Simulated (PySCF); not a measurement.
Nuclear repulsion and electron count by hand

System: FGe, charge +1, singlet, at a GFN2-xTB geometry (a state made from the parent by changing its charge). Level: WB97X-V/def2-TZVP in PySCF. Sums are taken with unrounded values, so a last digit can differ.

Coordinates (Å):

```
atom        x        y         z
----  -------  -------  --------
F1    0.00000  0.00000  -1.32970
Ge2   0.00000  0.00000   0.37398
```

### Question
Work out the nuclear repulsion energy and the numbers of alpha and beta electrons.

### Answer
In atomic units each pair adds Z_i Z_j / r_ij, with r in bohr (1 bohr = 0.529177 Å).
| pair | r (Å) | r (bohr) | Z_i Z_j | term (Eh) |
|---|---|---|---|---|
| F1-Ge2 | 1.7037 | 3.2195 | 288 | 89.4552 |
The sum is 89.4552 Eh; PySCF gives 89.4552 Eh. The atomic numbers add up to 41, so at charge +1 there are 40 electrons; multiplicity 1 means 0 unpaired, so 20 alpha and 20 beta.
